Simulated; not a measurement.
Reaction (substitution at a C–Si bond): `CC[Si]N` + `C=CS` → `C=CSCC` + `N[SiH]`

Computed with an electronic-structure code on PBE0-D4/def2-TZVP structures; ΔE is electronic, products minus reactants. CCSD(T)/CBS adds triple-zeta CCSD(T) − MP2 to the extrapolated MP2 energy (def2 sets, frozen cores). This one scheme is used for every species. DFT in def2-TZVPP. B3LYP here is the variant with VWN-RPA as its local correlation; programs differ in this. One conformer a species, not always the lowest.

| level | ΔE (kJ/mol) | difference from CCSD(T)/CBS |
| --- | --- | --- |
| PBE-D4 | 24.8 | -0.8 |
| r2SCAN-D4 | 26.6 | 1.0 |
| PBE0-D4 | 25.8 | 0.2 |
| B3LYP-D4 | 24.7 | -0.9 |
| ωB97X-V | 24.5 | -1.1 |
| B2PLYP | 25.5 | -0.1 |
| PBE | 26.5 | 0.9 |
| MP2/def2-TZVPP | 23.5 | -2.1 |
| CCSD(T)/def2-TZVPP | 24.9 | -0.7 |
| CCSD/CBS(def2) | 27.1 | 1.5 |
| CCSD(T)/CBS | 25.6 | 0 |

Largest T1 diagnostic among the species: 0.015.

CCSD(T)/CBS has its own doubt, a few kJ/mol and more with outer-core shells, so smaller differences from it don't rank the levels.

Wall-clock times of runs on species here: PBE0-D4/def2-TZVP vibrational analysis (3 runs), 20 s to 4.2 min each. They ran on 2 to 4 threads of AMD EPYC 7R13 or Intel Xeon Platinum 8488C (where recorded). Some shared hosts; development build.
